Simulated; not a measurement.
The numbers below are computed, except where a source is named.
Au8+, 71 electrons, occupied as [Xe] 4f14 5d3.

Code: a radial shooting solver on a logarithmic mesh with Libxc functionals. Model: scalar-relativistic Kohn-Sham, AM05, spin-polarised, spherical densities, finite nucleus; open shells are filled with parallel spins first (spin-orbit coupling, left out, can overturn this in heavy ions); Fermi nuclear charge, rms radius 5.4371 fm.

Energy parts (hartree):
| part | energy |
|---|---|
| total | -18980.7499 |
| kinetic | 21222.7434 |
| electron-nucleus | -46889.7325 |
| Hartree | 7033.8972 |
| exchange-correlation | -347.6581 |

Orbitals (lengths in bohr, moments of r in powers of bohr; r(90%) holds 90 % of the orbital's charge):
orbital,occ.,eigenvalue (hartree),r(90%)
1s up,1,-2969.773,0.0309
1s down,1,-2969.773,0.0309
2s up,1,-528.0661,0.111
2s down,1,-528.0538,0.111
2p up,3,-457.4614,0.105
2p down,3,-457.4512,0.105
3s up,1,-128.2727,0.270
3s down,1,-128.2665,0.270
3p up,3,-107.7844,0.277
3p down,3,-107.7778,0.277
3d up,5,-85.84167,0.260
3d down,5,-85.83211,0.260
4s up,1,-31.53574,0.584
4s down,1,-31.52375,0.584
4p up,3,-24.80952,0.629
4p down,3,-24.79775,0.629
4d up,5,-16.72429,0.683
4d down,5,-16.71024,0.683
4f up,7,-7.73318,0.793
4f down,7,-7.71329,0.789
5s up,1,-8.61628,1.28
5s down,1,-8.53167,1.28
5p up,3,-6.73783,1.45
5p down,3,-6.63531,1.45
5d up,3,-4.48464,1.78
5d down,0,-4.36679,1.79
6s up,0,-3.56133,2.55
6s down,0,-3.48094,2.59
6p up,0,-2.95667,2.89
6p down,0,-2.90020,2.93

The highest occupied level is 5d up at -122.03 eV. The spin density at the nucleus is -25.49 e/bohr^3 (1s -0.49, 2s -2.66, 3s -0.25, 4s 2.30, 5s -24.39). Summed over all electrons, <r^2> = 22.76 bohr^2, which gives a Langevin (diamagnetic) susceptibility term of -18 x 10^-6 cm^3/mol.

Run on one thread of a shared host, so times are rough (Arm Neoverse N1): 0.38 s of CPU time, 0.38 s wall, 15 iterations on 2189 mesh points.
